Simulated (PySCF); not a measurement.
C₄H₁₁Ge, charge +1, singlet, at a GFN2-xTB geometry (a state made from the parent by changing its charge). Base run: PBE/3-21G (PySCF).

Input for PySCF:
```python
from pyscf import gto, scf, dft

mol = gto.M(
    atom='''
C    -2.333410   -0.639397    1.511714
C    -1.166214   -0.701153    0.530923
C    -1.612457   -0.361307   -0.887050
C    -0.078793    0.294964    0.966324
Ge    1.289394    0.341241   -0.484421
H    -3.096753   -1.354957    1.218446
H    -2.779087    0.351854    1.520586
H    -2.009480   -0.885513    2.518928
H    -0.752249   -1.717074    0.543691
H    -2.025386    0.645910   -0.937164
H    -0.743143   -0.413225   -1.576979
H    -2.360734   -1.062477   -1.248424
H     0.388164    0.003326    1.912076
H    -0.488416    1.306633    1.073966
H     1.675565    1.552495   -1.345485
H     2.076160   -0.905324   -0.909644
''',
    basis='3-21g',
    charge=1,
    spin=0,
    verbose=5,
)

mf = dft.RKS(mol)
mf.xc = 'pbe'
mf.kernel()
mf.analyze()
```

Each row names what was changed in the base input (with any setting that the change needs).

| change | basis functions | E (Eh) | HOMO (eV) | HOMO-LUMO gap (eV) |
|---|---|---|---|---|
| base | 80 | -2224.28358 | -12.28 | 3.08 |
| basis = cc-pVDZ-DK; relativity = spin-free X2C; nucleus = Gaussian (with nucmod='G') | 138 | -2256.98797 | -12.36 | 3.06 |
| basis = x2c-SVPall; relativity = spin-free X2C | 143 | -2256.60561 | -12.38 | 3.06 |
| basis = x2c-SVPall; relativity = none | 143 | -2226.35484 | -12.38 | 2.97 |
| basis = x2c-SVPall; relativity = spin-free X2C; nucleus = Gaussian (with nucmod='G') | 143 | -2256.59527 | -12.38 | 3.06 |
| basis = cc-pVDZ-DK; relativity = spin-free X2C | 138 | -2256.99959 | -12.36 | 3.06 |
| basis = jorge-DZP-DKH; relativity = spin-free X2C | 158 | -2256.97581 | -12.34 | 3.02 |
| basis = jorge-DZP-DKH; relativity = spin-free X2C; nucleus = Gaussian (with nucmod='G') | 158 | -2256.96390 | -12.34 | 3.02 |
| basis = jorge-DZP-DKH; relativity = none | 158 | -2230.07774 | -12.34 | 2.97 |
| basis = cc-pVDZ-DK; relativity = none | 138 | -2223.34885 | -12.35 | 3.02 |

Total energies compare only within one method and basis.

Basis sets contracted for a relativistic Hamiltonian are a mismatch without it, so the rows without relativity aren't non-relativistic limits. No row has spin-orbit coupling; sets with core potentials leave out the core electrons.
